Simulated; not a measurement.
Values are calculated unless marked as measured or tabulated.
Fr V, configuration [Hg] 6p3. Level of theory: Dirac Kohn-Sham, BLYP, spin-unpolarised, spherical densities, finite nucleus; open shells fill j = l - 1/2 first; Fermi nuclear charge, rms radius 5.6951 fm (a radial shooting solver on a logarithmic mesh with Libxc functionals).

Normalised radial functions P(r) = r R(r) (large component), r in bohr:

```
   r/bohr * 5p3/2, o 6s1/2, + 6p1/2 (the largest magnitude, 1.17, reaches the edge; | marks zero, & curves that meet)
 0.001211                             &o
  0.00188                             & o
 0.002942                             *+o
 0.004568                             |& o
  0.00715                             |+*o
   0.0111                             | &*
  0.01738                             o  +  *
   0.0272                          o  |   +   *
  0.04223                         o   | +    *
   0.0661                            &*
   0.1026                   *    +    |    o
   0.1606                      *     +| o
   0.2494                      o      |      +     *
   0.3904                             o+        *
    0.611        *         +          |           o
   0.9487  *                      o   |+
    1.485        o           *        |                  +
    2.306                o           *|              +
    3.609                           o *   +
    5.603                             &
```

5p3/2: eigenvalue -173.12 eV, 3 radial nodes at r = 0.0669, 0.190, 0.454 bohr, <r> = 0.871 bohr, 90 % of the charge inside 1.25 bohr. 6s1/2: eigenvalue -65.027 eV, 5 radial nodes at r = 0.0170, 0.0691, 0.178, 0.395, 0.880 bohr, <r> = 1.69 bohr, 90 % of the charge inside 2.39 bohr. 6p1/2: eigenvalue -51.076 eV, 4 radial nodes at r = 0.0574, 0.169, 0.398, 0.932 bohr, <r> = 1.89 bohr, 90 % of the charge inside 2.69 bohr.

Cost: the run behind this took 0.18 s of wall time on one thread (processor not recorded).
